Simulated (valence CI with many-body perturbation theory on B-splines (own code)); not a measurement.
## E1 line list for Hs⁹⁴⁺

Computed by configuration interaction combined with many-body perturbation theory (CI+MBPT): four valence electrons over a frozen Dirac-Fock core [Ne], radial functions for each j: 11 s, 11 p, 9 d, 7 f, 5 g, 2 h, 1 i, with the one-electron correlation potential Σ1 (screened to all orders), the two-electron term Σ2, the three-electron term Σ3, Breit, model QED; selected single and double excitations, second order for the rest (own B-spline code, finite nucleus).

The last digits are not significant, and no measured levels were compared; by estimate large intervals hold to a few tenths of a per cent, small ones and those within an open d or f shell to about a per cent.

Lines 101 to 150 of 274 in falling wavelength, among levels below 6243.2 eV, chosen from the strongest by gf and those to the six lowest levels. Wavelengths and rates use the calculated energies. Electric multipoles are in the length gauge, E1 and E2 with the static RPA response of the core. Weak lines are less certain than strong ones. Lines between different terms over intervals too small for the method are left out, as are lines whose strength nearly cancels. The highest levels of a list are the least certain.

Levels are named by their leading jj configuration (3d3/2^4 stands for four electrons in 3d with j = 3/2), which in mixed levels can hold well under half, so a name can repeat and another be missing. Letters in brackets count levels of one name in rising energy.

```tsv
λ vac (nm)	Upper	Lower	A (s⁻¹)	S (a.u.)
1.439	(3s 3p1/2 3p3/2 3d5/2) J=3 [d]	(3s 3p1/2 3p3/2^2) J=2 [b]	2.62e+12	2.69e-02
1.433	(3s 3p1/2 3p3/2 3d5/2) J=4 [c]	(3s 3p1/2 3p3/2^2) J=3	2.32e+12	3.03e-02
1.430	(3s^2 3d3/2 3d5/2) J=4	(3s^2 3p3/2 3d3/2) J=3	2.46e+12	3.19e-02
1.420	(3s 3p1/2 3p3/2 3d5/2) J=3 [b]	(3s 3p1/2 3p3/2^2) J=2 [a]	3.00e+11	2.97e-03
1.413	(3s 3p1/2^2 3d5/2) J=2	(3s 3p1/2^2 3p3/2) J=2	3.29e+11	2.29e-03
1.410	(3s 3p1/2 3p3/2 3d5/2) J=1 [a]	(3s 3p1/2 3p3/2^2) J=2 [a]	3.19e+11	1.32e-03
1.407	(3s^2 3p3/2 3d5/2) J=1	(3s^2 3p3/2^2) J=2	3.17e+11	1.31e-03
1.390	(3s 3p1/2 3p3/2 3d5/2) J=3 [d]	(3s 3p1/2 3p3/2^2) J=3	1.85e+11	1.72e-03
1.385	(3s 3p1/2 3p3/2 3d5/2) J=3 [c]	(3s 3p1/2 3p3/2^2) J=2 [a]	3.69e+11	3.39e-03
0.5914	(3s^2 3p3/2^2) J=2	(3s^2 3p1/2 3d3/2) J=2	1.35e+10	6.89e-06
0.5903	(3s^2 3p3/2^2) J=2	(3s 3p1/2^2 3p3/2) J=1	1.13e+11	5.72e-05
0.5812	(3s^2 3p3/2^2) J=0	(3s 3p1/2^2 3p3/2) J=1	1.04e+11	1.00e-05
0.5812	(3s^2 3p3/2^2) J=2	(3s 3p1/2^2 3p3/2) J=2	3.75e+10	1.82e-05
0.4582	(3s 3p1/2 3p3/2 3d3/2) J=2 [a]	(3s^2 3p1/2 3d3/2) J=2	1.91e+12	4.54e-04
0.4576	(3s 3p1/2 3p3/2 3d3/2) J=2 [a]	(3s 3p1/2^2 3p3/2) J=1	1.27e+12	3.00e-04
0.4575	(3s 3p1/2 3p3/2^2) J=2 [a]	(3s^2 3p1/2 3p3/2) J=2	2.55e+11	6.03e-05
0.4569	(3s 3p1/2 3p3/2 3d5/2) J=2 [a]	(3s^2 3p1/2 3d5/2) J=2	1.05e+13	2.47e-03
0.4564	(3s 3p1/2 3p3/2 3d3/2) J=1 [a]	(3s^2 3p1/2 3d3/2) J=2	1.05e+12	1.48e-04
0.4563	(3s 3p1/2 3p3/2 3d3/2) J=0	(3s 3p1/2^2 3p3/2) J=1	5.90e+11	2.77e-05
0.4558	(3s 3p1/2 3p3/2 3d3/2) J=1 [a]	(3s 3p1/2^2 3p3/2) J=1	2.50e+09	3.51e-07
0.4554	(3s 3p1/2 3p3/2^2) J=2 [a]	(3s^2 3p1/2 3p3/2) J=1	1.89e+13	4.41e-03
0.4550	(3s 3p1/2 3p3/2 3d3/2) J=2 [d]	(3s^2 3p1/2 3d3/2) J=1	1.19e+13	2.76e-03
0.4548	(3s 3p1/2 3p3/2 3d3/2) J=3 [a]	(3s^2 3p1/2 3d3/2) J=2	1.27e+12	4.13e-04
0.4536	(3s 3p1/2 3d3/2^2) J=2 [a]	(3s 3p1/2^2 3d3/2) J=2	2.99e+12	6.89e-04
0.4525	(3s 3p1/2 3p3/2 3d5/2) J=3 [b]	(3s^2 3p1/2 3d5/2) J=3	9.69e+12	3.10e-03
0.4521	(3s 3p1/2 3p3/2 3d3/2) J=2 [a]	(3s 3p1/2^2 3p3/2) J=2	8.04e+10	1.83e-05
0.4521	(3s 3p1/2 3p3/2^2) J=3	(3s^2 3p1/2 3p3/2) J=2	1.30e+13	4.16e-03
0.4514	(3s 3p1/2 3d3/2^2) J=2 [a]	(3s 3p1/2^2 3d3/2) J=1	1.80e+12	4.09e-04
0.4512	(3s 3p1/2 3p3/2 3d5/2) J=4 [b]	(3s^2 3p1/2 3d5/2) J=3	6.67e+12	2.72e-03
0.4503	(3s 3p1/2 3p3/2 3d3/2) J=1 [a]	(3s 3p1/2^2 3p3/2) J=2	1.61e+12	2.18e-04
0.4501	(3s 3p1/2 3p3/2 3d5/2) J=2 [b]	(3s^2 3p1/2 3d5/2) J=3	1.28e+13	2.87e-03
0.4497	(3s 3p1/2 3p3/2 3d3/2) J=2 [e]	(3s^2 3p1/2 3d3/2) J=1	3.64e+13	8.18e-03
0.4494	(3s 3p1/2 3p3/2 3d3/2) J=2 [b]	(3s^2 3p1/2 3d3/2) J=2	1.43e+12	3.21e-04
0.4489	(3s 3p1/2 3p3/2 3d5/2) J=3 [c]	(3s^2 3p1/2 3d5/2) J=3	4.33e+12	1.35e-03
0.4488	(3s 3p1/2 3p3/2 3d3/2) J=2 [b]	(3s 3p1/2^2 3p3/2) J=1	2.20e+13	4.90e-03
0.4488	(3s 3p1/2 3p3/2 3d3/2) J=3 [a]	(3s 3p1/2^2 3p3/2) J=2	1.84e+12	5.73e-04
0.4485	(3s 3p1/2 3p3/2 3d5/2) J=4 [c]	(3s^2 3p1/2 3d5/2) J=3	2.79e+13	1.12e-02
0.4483	(3s 3p1/2 3p3/2 3d3/2) J=1 [d]	(3s^2 3p1/2 3d3/2) J=1	1.34e+13	1.79e-03
0.4483	(3s 3p1/2 3p3/2^2) J=0	(3s^2 3p1/2 3p3/2) J=1	1.78e+13	7.92e-04
0.4482	(3s 3p1/2 3p3/2 3d5/2) J=3 [c]	(3s^2 3p1/2 3d5/2) J=2	4.63e+13	1.44e-02
0.4474	(3s^2 3d3/2^2) J=0 [a]	(3s^2 3p1/2 3d3/2) J=1	2.99e+13	1.32e-03
0.4472	(3s 3p1/2 3p3/2^2) J=2 [b]	(3s^2 3p1/2 3p3/2) J=2	3.22e+13	7.11e-03
0.4470	(3s 3p1/2 3p3/2 3d3/2) J=2 [c]	(3s^2 3p1/2 3d3/2) J=2	2.57e+13	5.66e-03
0.4470	(3s 3p1/2 3p3/2 3d5/2) J=1 [b]	(3s^2 3p1/2 3d5/2) J=2	2.21e+13	2.92e-03
0.4466	(3s 3p1/2^2 3p3/2) J=1	(3s^2 3p1/2^2) J=0	1.36e+13	1.79e-03
0.4464	(3s 3p1/2 3p3/2 3d3/2) J=2 [c]	(3s 3p1/2^2 3p3/2) J=1	6.91e+12	1.52e-03
0.4462	(3s 3p1/2 3p3/2^2) J=1 [a]	(3s^2 3p1/2 3p3/2) J=2	1.59e+11	2.09e-05
0.4455	(3p1/2^2 3p3/2 3d3/2) J=1	(3s 3p1/2^2 3d3/2) J=2	1.14e+13	1.49e-03
0.4452	(3s 3p1/2 3p3/2^2) J=2 [b]	(3s^2 3p1/2 3p3/2) J=1	7.00e+12	1.52e-03
0.4448	(3p1/2^2 3p3/2 3d3/2) J=2	(3s 3p1/2^2 3d3/2) J=1	3.97e+13	8.62e-03
```

Run time: the run behind this took 3.3 min on one thread of Arm Neoverse V1. The host was shared with other jobs.
